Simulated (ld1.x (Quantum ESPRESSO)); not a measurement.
einsteinium: PAW pseudisation with PBE, scalar-relativistic reference atom.

* Element: einsteinium
* Generator: ld1.x (Quantum ESPRESSO) 7.5
* Type: PAW
* Functional: PBE
* Relativity: scalar-relativistic
* Frozen core: [Xe] 4f14 5d10
* Valence charge: 21
* Reference configuration: 5f11 6s2 6p6 6d0 7s2 7p0
* Partial waves: 6s (bound): rcut 1.75, rcutus 2.45 bohr; 7s (bound): rcut 1.75, rcutus 2.45 bohr; 6p (bound): rcut 3.30, rcutus 3.50 bohr; 7p (bound, empty): rcut 3.30, rcutus 3.50 bohr; 6d (bound, empty): rcut 2.65, rcutus 3.50 bohr; 6d channel at 0.75 Ry: rcut 2.65, rcutus 3.50 bohr; 5f (bound): rcut 1.20, rcutus 1.60 bohr; 5f channel at 1.25 Ry: rcut 1.20, rcutus 1.60 bohr
* Local potential: all-electron potential smoothed inside 2.85 bohr (lloc = -1)
* Core correction: Bessel-smoothed model core inside 0.75 bohr
* Augmentation charge: BESSEL, radius 1.15 bohr

Calculated quality:

```
Configuration tests                       : test run stopped at test 6 of 7 (negative rho), 4 before it not solved; not counted: 5f11 6s2 6p6 6d0 7s0 7p1 (solver errors, printed error -3620 eV); 5f11 6s2 6p6 6d0 7s0 7p0 (solver errors, printed error -3336 eV); 5f10 6s2 6p6 6d0 7s0 7p0 (solver errors, printed error -3045 eV); 1 more
Lowest eigenvalue of the overlap operator : -1.65 (p channel); it is negative, so in a basis up to 400 Ry S is not positive definite and the file is unfit for use
```

The ghost test of this file was not conclusive. Its overlap operator is not positive definite in a basis up to 400 Ry (lowest eigenvalue p -1.65), so the file is unfit for use: the generalised eigenproblem breaks down once the basis is large enough, and its test numbers describe a broken file.

Generation and tests took about 3.3 s on one core of a shared server CPU.
